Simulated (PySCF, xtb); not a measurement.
Si(F)2(Me)(SH) (CH₄F₂SSi), SMILES C[Si](F)(F)S.

xtb 6.7.1 with GFN2-xTB at its own geometry gives an orbital gap of 5.27 eV and a dipole moment of 3.14 D.

The structure is a stationary point at B3LYP-D3(BJ)/def2-SVP. The values are those of a single conformer.

Question: What does r2SCAN/def2-TZVP run with PySCF give? (An estimate is asked for; the answer gives what the named calculation found.)

Answer: gap 6.51 eV (levels -7.02 and -0.51 eV), dipole 2.72 D.
